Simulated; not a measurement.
Reaction (ligand exchange at the Si–Cl bond): `C[SiH](Cl)[SeH]` + H₂S → `C[SiH](S)[SeH]` + HCl

Computed with an electronic-structure code on PBE0-D4/def2-TZVP structures; ΔE is electronic, products minus reactants. CCSD(T)/CBS is the MP2 limit (def2-TZVPP, def2-QZVPP) plus CCSD(T) − MP2 in def2-TZVPP, frozen cores. This one scheme is used for every species. DFT in def2-TZVPP. For Se outer-core shells are correlated without core-valence functions, which leaves a few kJ/mol of doubt a bond. Scalar relativity is left out up to krypton. Each species was taken in one conformer, which may not be the lowest.

`C[SiH](Cl)[SeH]`:

```xyz
9

C    -0.079    0.680   -0.982
Si   -0.458   -0.120    0.649
Cl   -1.680   -1.742    0.292
Se    1.418   -0.713    1.782
H     0.533    1.572   -0.828
H     0.466   -0.009   -1.630
H    -1.006    0.966   -1.485
H    -1.178    0.777    1.581
H     1.985   -1.411    0.620
```

H₂S:

Z-matrix (Å, degrees):
```
S
H 1 1.341
H 1 1.341 2 92.3
```

`C[SiH](S)[SeH]`:

Cartesian coordinates in Å:
```
C 0.290 -1.125 0.548
Si 0.171 0.686 0.134
S -1.854 1.238 -0.285
Se 1.402 1.283 -1.684
H 1.330 -1.396 0.741
H -0.085 -1.735 -0.276
H -0.298 -1.354 1.442
H 0.750 1.511 1.224
H -2.372 0.520 0.729
H 0.665 0.372 -2.571
```

HCl:

Z-matrix (Å, degrees):
```
Cl
H 1 1.279
```

| level | ΔE (kcal/mol) | difference from CCSD(T)/CBS |
| --- | --- | --- |
| PBE-D4 | 8.7 | -0.9 |
| PBE0-D4 | 9.0 | -0.6 |
| ωB97X-V | 10.1 | 0.5 |
| B2PLYP | 10.3 | 0.7 |
| PBE0 | 9.5 | -0.1 |
| CCSD/def2-TZVPP | 9.8 | 0.2 |
| HF/def2-QZVPP | 12.2 | 2.6 |
| MP2/def2-QZVPP | 9.5 | -0.1 |
| MP2/CBS(def2) | 9.6 | 0.0 |
| CCSD/CBS(def2) | 10.0 | 0.4 |
| CCSD(T)/CBS | 9.6 | 0 |

Largest T1 diagnostic among the species: 0.010.

In def2-TZVPP, CCSD(T) changes the Hartree–Fock value by −2.7 kcal/mol (the triples alone add −0.4 kcal/mol) and MP2 changes it by −2.7 kcal/mol. The D4 term adds −0.8 kcal/mol with B3LYP and −0.5 kcal/mol with PBE0; it sums over pairs of atoms, weighted by their polarisabilities, and B3LYP, whose exchange is more repulsive, gets the larger term.

CCSD(T)/CBS has its own doubt, a few kJ/mol and more with outer-core shells, so smaller differences from it don't rank the levels.

B3LYP here is the variant with VWN-RPA as its local correlation; programs differ in this.

Wall-clock times of runs on species here (2 to 10 atoms): PBE-D4/def2-TZVPP single point (4 runs), 0.2 to 2.9 s each on 2 to 4 threads; PBE0-D4/def2-TZVPP single point (4 runs), 0.2 to 4.2 s each on 2 to 4 threads; PBE0-D4/def2-TZVP vibrational analysis (3 runs), 1.5 to 85 s each on 2 to 4 threads; CCSD(T)/def2-QZVPP single point (2 runs), 0.95 to 8 s each on 2 threads; MP2/def2-QZVPP single point (2 runs), 14 to 27 s each on 4 threads; CCSD(T)/def2-TZVPP single point (4 runs), 0.25 s to 3 min each on 2 to 4 threads. They ran on Arm Neoverse V1 or Intel Xeon Platinum 8581C (where recorded). Some hosts were shared, and the program was a development build.
